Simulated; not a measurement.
Results of a calculation; reference values are marked as such.
Problem. All-electron atom: Es III in [Rn] 5f11. Code: a radial shooting solver on a logarithmic mesh with Libxc functionals. Model: scalar-relativistic Kohn-Sham, r2SCAN, spin-polarised, spherical densities, finite nucleus; open shells are filled with parallel spins first (spin-orbit coupling, left out, can overturn this in heavy ions); meta-GGA in the generalised Kohn-Sham scheme; Fermi nuclear charge, rms radius 5.85 fm (estimated from 0.836 A^(1/3) + 0.57 fm). Some entries of the table are withheld. Estimate them.

orbital  occ.  eigenvalue (eV)  <r> (bohr)  <r^2> (bohr^2)
1s down     1        -139150.4     0.01220       0.0002114
1s up       1        -139150.4     0.01220       0.0002114
2s down     1        -26828.97     0.05114        0.003124
2s up       1        -26828.97     0.05114        0.003124
2p up       3        -21665.93     0.04873        0.002917
2p down     3        -21665.93     0.04873        0.002917
3s up       1        -6956.352      0.1321         0.02003
3s down     1        -6955.763      0.1321         0.02003
3p up       3        -5543.039      0.1381         0.02218
3p down     3        -5542.411      0.1381         0.02217
3d up       5        -4449.194      0.1263         0.01862
3d down     5        -4448.714      0.1263         0.01862
4s up       1        -1864.499      0.2840         0.09095
4s down     1        -1864.234      0.2840         0.09097
4p up       3        -1402.918      0.3089          0.1083
4p down     3        -1402.763      0.3089          0.1083
4d up       5        -984.1141      0.3195          0.1173
4d down     5        -983.9103      0.3195          0.1173
4f up       7        -558.6452      0.3101          0.1118
4f down     7        -558.1725      0.3101          0.1117
5s up       1        -438.5543      0.5804          0.3763
5s down     1        -436.9871      0.5794          0.3751
5p up       3        -292.2604      0.6567          0.4837
5p down     3        -290.0882      0.6555          0.4820
5d up       5        -149.6019      0.7591          0.6543
5d down     5        -147.0320      0.7582          0.6532
6s up       1         -74.6222       1.279           1.829
6s down     1         -72.6921       1.288           1.858
6p up       3         -40.3498       1.607           2.907
6p down     3         -39.1476       1.625           2.974
5f up       7              (1)       1.128           1.565
5f down     4              (2)       1.154           1.660

Solution. 
(1) 5f up eigenvalue (eV): -19.9514
(2) 5f down eigenvalue (eV): -17.6306

Run time: the run behind this took 0.44 s of wall time on one thread (processor not recorded).
